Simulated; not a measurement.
Sm+, 61 electrons, occupied as [Xe] 4f5 6s2 (not the ground configuration).

Method: Dirac Kohn-Sham, PBE, spin-unpolarised, spherical densities, finite nucleus; open shells fill j = l - 1/2 first; Fermi nuclear charge, rms radius 4.962 fm; computed with a radial shooting solver on a logarithmic mesh with Libxc functionals.

Energy parts (hartree):
| part | energy |
|---|---|
| total | -10433.5746 |
| kinetic | 11312.1256 |
| electron-nucleus | -25532.7391 |
| Hartree | 4022.8214 |
| exchange-correlation | -235.7824 |

Orbitals (lengths in bohr, moments of r in powers of bohr; <r^-3> diverges for s and p1/2):
\begin{tabular}{lrrrrrr}
orbital & occ. & eigenvalue (hartree) & <1/r> & <r^-3> & <r^2> & small-component weight \\ \hline
1s1/2 & 2 & -1714.016 & 68.81 & - & 0.0007049 & 5.31e-02 \\
2s1/2 & 2 & -280.4194 & 16.35 & - & 0.01105 & 1.17e-02 \\
2p1/2 & 2 & -265.8347 & 16.33 & - & 0.008049 & 1.17e-02 \\
2p3/2 & 4 & -243.6826 & 14.56 & 8887 & 0.009292 & 1.09e-02 \\
3s1/2 & 2 & -61.89264 & 5.944 & - & 0.07418 & 3.66e-03 \\
3p1/2 & 2 & -55.61390 & 5.859 & - & 0.06935 & 3.60e-03 \\
3p3/2 & 4 & -51.12915 & 5.412 & 1855 & 0.07655 & 3.38e-03 \\
3d3/2 & 4 & -40.23603 & 5.285 & 309.4 & 0.06159 & 3.25e-03 \\
3d5/2 & 6 & -39.26226 & 5.173 & 277.2 & 0.06361 & 3.19e-03 \\
4s1/2 & 2 & -12.74822 & 2.480 & - & 0.3778 & 1.15e-03 \\
4p1/2 & 2 & -10.33854 & 2.374 & - & 0.3992 & 1.08e-03 \\
4p3/2 & 4 & -9.35015 & 2.224 & 410.0 & 0.4386 & 1.00e-03 \\
4d3/2 & 4 & -5.38174 & 2.007 & 57.68 & 0.5086 & 8.45e-04 \\
4d5/2 & 6 & -5.20441 & 1.970 & 51.04 & 0.5242 & 8.24e-04 \\
5s1/2 & 2 & -2.02444 & 0.9632 & - & 2.150 & 2.52e-04 \\
5p1/2 & 2 & -1.35848 & 0.8537 & - & 2.701 & 2.02e-04 \\
5p3/2 & 4 & -1.21739 & 0.8013 & 57.90 & 3.013 & 1.83e-04 \\
4f5/2 & 5 & -0.61152 & 1.437 & 6.852 & 1.084 & 4.73e-04 \\
4f7/2 & 0 & -0.58966 & 1.422 & 6.627 & 1.114 & 4.65e-04 \\
6s1/2 & 2 & -0.36535 & 0.3466 & - & 14.85 & 3.87e-05 \\
\end{tabular}

The highest occupied level is 6s1/2 at -9.942 eV. The configuration is held as typed, so some empty levels lie below it. The electron density at the nucleus is 5.363e+05 e/bohr^3. Summed over all electrons, <r^2> = 66.66 bohr^2, which gives a Langevin (diamagnetic) susceptibility term of -52.8 x 10^-6 cm^3/mol. The density falls to 0.001 e/bohr^3 at r = 4.92 bohr.

Run time: the run behind this took 0.14 s of wall time on one thread (processor not recorded).
